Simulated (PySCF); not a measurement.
B(H)2(Me)(HOMe) (C2H9BO), SMILES CB.CO (of its parts, which are bonded in the computed structure), neutral, multiplicity 1.

Coordinates come from a PBE-D3(BJ)/def2-SVP optimisation. The structure was generated by enumeration; whether it is a known compound was not checked.

Level of theory: CAM-B3LYP/def2-TZVP in PySCF.

Isolated molecule, no solvent.

* **total energy**: -181.65713 hartree
* **highest occupied level**: -9.18 eV
* **lowest empty level**: 0.97 eV
* **orbital gap**: 10.15 eV
* **dipole moment**: 4.47 D
* **quadrupole, principal values (traceless, Buckingham form, about the centre of nuclear charge)**: -5.78, 2.02, 3.76 D·Å
* **mean static polarisability**: 49.2 bohr³ (7.29 Å³)
* **polarisability, principal values**: 46.5, 47.8, 53.2 bohr³
